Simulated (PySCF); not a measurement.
Where the electron goes

C₅H₈FN.
Numbering: `[CH3:1]/[N:2]=[C:3]([CH3:4])/[CH:5]=[CH:6]/[F:7]` (hydrogens: H8, H9, H10 on C1; H11, H12, H13 on C4; H14 on C5; H15 on C6)

Structure used (GFN2-xTB), in Å, numbered top down from 1:
```xyz
15
C5H8FN angstrom
C     -2.0562   -0.4569    0.0500
N     -0.6572   -0.7534   -0.0090
C      0.1953    0.1497   -0.2743
C     -0.1399    1.5915   -0.5506
C      1.6063   -0.2198   -0.3191
C      2.0277   -1.4643   -0.1355
F      3.3268   -1.7820   -0.1801
H     -2.2793    0.3178    0.7907
H     -2.5782   -1.3723    0.3254
H     -2.4361   -0.1090   -0.9159
H      0.7494    2.1846   -0.7386
H     -0.6772    2.0146    0.2987
H     -0.7986    1.6547   -1.4170
H      2.3246    0.5635   -0.5123
H      1.3881   -2.3107    0.0599
```

Level of theory: PySCF, TDDFT PBE0/def2-SVPD, vertical, gas phase, core orbitals frozen in the response.

Kohn–Sham orbitals with the atoms that hold most of them (Löwdin shares over 4%, at most four atoms; ? is withheld):

| orbital | ε (eV) | atoms |
| --- | --- | --- |
| LUMO+2 | 1.32 | H14 16%, H11 13%, C1 13%, C6 9% |
| LUMO+1 | 0.63 | C4 22%, C1 16%, H13 9%, H12 9% |
| LUMO | -1.24 | C6 23%, N2 20%, C3 19%, C5 15% |
| HOMO | -6.98 | ? |
| HOMO-1 | -7.03 | ? |
| HOMO-2 | -9.29 | C3 22%, C5 20%, N2 16%, C6 9% |
| HOMO-3 | -10.60 | F7 32%, C6 15%, C5 13%, C4 10% |

Task: Give the leading atoms of the HOMO.

Result: N2 (bonded to 2 C) 25%; C5 (bonded to 2 C and H) 21%; C6 (bonded to C, F and H) 20%; C3 (bonded to 2 C and N) 10%. By element: carbon 51% or more, nitrogen 25%.

Task: Give the leading atoms of the HOMO-1.

Result: N2 (bonded to 2 C) 57%; C1 (bonded to N and 3 H) 11%; C3 (bonded to 2 C and N) 9%; C4 (bonded to C and 3 H) 6%. By element: nitrogen 57%, carbon 27% or more.

Task: How does S1 compare with the orbital gap of 5.74 eV?

Result: S1 is at 4.10 eV (f = 0.0003), 1.64 eV below the gap, made of HOMO-1→LUMO (94%). Its leading pair isn't HOMO and LUMO; the energies of that pair differ by 5.80 eV. 

Task: Give energy, strength and leading configuration of S1, S2, S3, S4 and S5, and follow the Löwdin shares of the leading atoms from the occupied to the empty orbital.

Result: 
- S1 (4.10 eV, f 0.0003), HOMO-1→LUMO (94%): N2 57% → 20%, C1 11% → at most 15%, C6 at most 7% → 23%
- S2 (5.26 eV, f 0.291), HOMO→LUMO (92%): N2 25% → 20%, C5 21% → 15%, C6 20% → 23%
- S3 (6.56 eV, f 0.0061), HOMO-1→LUMO+1 (71%): N2 57% → at most 9%, C1 11% → 16%, C4 6% → 22%
- S4 (6.59 eV, f 0.015), HOMO→LUMO+1 (71%): N2 25% → at most 9%, C5 21% → at most 9%, C4 at most 10% → 22%, C1 at most 10% → 16%
- S5 (7.05 eV, f 0.041), HOMO-2→LUMO (79%): C3 22% → 19%, C5 20% → 15%, C6 9% → 23%, N2 16% → 20%

Löwdin shares depend on the basis, the more so with diffuse functions.

On an Arm Neoverse V2 with one thread, on a shared host, this took 22 s and 0.85 GiB of memory at its peak.

One conformer stands for the species.
